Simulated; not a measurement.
Ideal-gas functions of BH5NPS (`NBPS`) at 400 K and 1 bar, from a frequency run at PBE0-D4/def2-TZVP.

Molar mass 92.9 g/mol, point group C1 (symmetry number 1), electronic degeneracy 1, moments of inertia 59.723, 210.786, 246.042 u Å². Harmonic wavenumbers (cm⁻¹, unscaled): 15, 137, 178, 280, 487, 569, 627, 645, 735, 793, 893, 913, 924, 1140, 1362, 1639, 2395, 2620, 2709, 3599, 3695.

Use S(trans) = R[1.5 ln M + 2.5 ln T − 1.1517]; rotational temperatures θ = 24.2544 K / I; S(rot) = R[ln(√π/σ · √(T³/θAθBθC)) + 1.5]; for each mode x = 1.438777 ν̃/T, S = R[x/(eˣ − 1) − ln(1 − e⁻ˣ)] and H = RT x/(eˣ − 1); 1 cm⁻¹ = 0.0119627 kJ/mol; R = 8.31446 J/(mol·K).

Problem. By hand: the entropy, in J/(mol·K).

Solution. Translation 171.5. Rotation: θ = 0.4061, 0.1151, 0.0986 K, giving 114.3. Vibration, mode by mode: 32.59, 14.28, 12.16, 8.60, 4.64, 3.67, 3.12, 2.96, 2.30, 1.95, 1.46, 1.38, 1.34, 0.71, 0.37, 0.16, 0.01, 0.01, 0.01, 0.00, 0.00, in all 91.7. Electronic 0.0. Sum 377.5 J/(mol·K).

Problem. By hand: H − E and G − E in kJ/mol, counted from the electronic energy.

Solution. Zero-point energy ½ × 26355 × 0.0119627 = 157.6; thermal vibration 17.0; translation, rotation and pV give 4 RT = 13.3. H − E = 187.9 kJ/mol, and G − E = 187.9 − 400 × 377.5/1000 = 36.9 kJ/mol.

Vibration gives 24 % of the entropy, 46.9 J/(mol·K) of it from the modes under 150 cm⁻¹: soft modes count most, and the harmonic formula is weakest for them. The sum counts one conformer and one mirror image; others add a mixing term.

Wall times of runs on this molecule (9 atoms): PBE0-D4/def2-TZVP relaxation, 34 s; PBE0-D4/def2-TZVP vibrational analysis, 2.4 min. They ran on 2 threads of Arm Neoverse V1. The hosts were shared, and the program was a development build.
